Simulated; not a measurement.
The same substitution along the group B, Al, Ga.

Computed with an electronic-structure code on PBE0-D4/def2-TZVP structures; ΔE is electronic, products minus reactants. CBS: MP2 limit from def2 TZ/QZ plus the TZ coupled-cluster correction, frozen cores. This one scheme is used for every species. DFT in def2-TZVPP. For Ga outer-core shells are correlated without core-valence functions, which leaves a few kJ/mol of doubt a bond. Scalar relativity is left out up to krypton. Each species was taken in one conformer, which may not be the lowest.

| reaction | ωB97X-V (kJ/mol) | CCSD(T)/CBS(def2) (kJ/mol) |
| --- | --- | --- |
| `CBCC` + H–F → `CBCF` + CH₄ | 31 | 46 |
| `C[CH2][AlH][CH3]` + H–F → `[CH3][AlH][CH2]F` + CH₄ | 42 | 57 |
| `C[CH2][GaH][CH3]` + H–F → `[CH3][GaH][CH2]F` + CH₄ | 38 | 55 |

Largest T1 diagnostic: 0.012, for `[CH3][GaH][CH2]F`.

Wall times of runs on species here: PBE0-D4/def2-TZVP vibrational analysis (7 runs), 1.2 s to 2.7 min each. They ran on 2 to 4 threads of various Arm Neoverse and Intel Xeon processors (where recorded). Some shared hosts; development build.
